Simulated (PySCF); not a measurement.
## Vertical ionisation of several complexes

Computed with PySCF 2.14.0, PBE0, def2-SVP on the ligands and scalar-relativistic core potentials on the metal (def2; Stuttgart 1997 for actinides; CRENBL for Ra), no spin-orbit coupling, vacuum. One electron is taken off at the relaxed geometry; the lower of the one or two spin states computed is given. Charges are Mulliken's.

```
  compound    state  point group  M–first ligand (Å)  ionisation energy (eV)  −ε(HOMO) (eV)  state after  change of charge on M (e)  spin on M after (e)
[Bi(CN)2]+  singlet          C2v               2.171                   17.24          15.21      doublet                       0.31                -0.03
   [LrF2]+  singlet          C2v               1.925                   19.07          16.37      doublet                       0.41                -0.07
 [Y(NC)2]+  singlet          C2v               2.080                   14.88          12.90      doublet                       0.28                 0.00
  [ThOCl]+  singlet           Cs               1.808                   16.03          13.73      doublet                       0.50                 0.02
```

Task: What follows for compound [Hf(OH)3(NH3)]+, state singlet, point group C1, nearly C3v, M–first ligand (Å) 1.900?

Result: ionisation energy (eV): 15.41, −ε(HOMO) (eV): 13.28, state after: doublet, change of charge on M (e): 0.20, spin on M after (e): -0.17.

One start shape was tried for each compound. Distances are means of the shortest metal–ligand contacts. Open shells may have lower solutions than those found. Not shown here to be minima: [Hf(OH)3(NH3)]+. Ligands: NC cyanide bound by N.

Run times: 15 timed runs behind this (inputs of 3 to 11 atoms) needed 1.6 to 69 s of wall time each (median 15 s), on 2 threads of Arm Neoverse V1 or Arm Neoverse V2. The hosts were shared, so the times are rough.
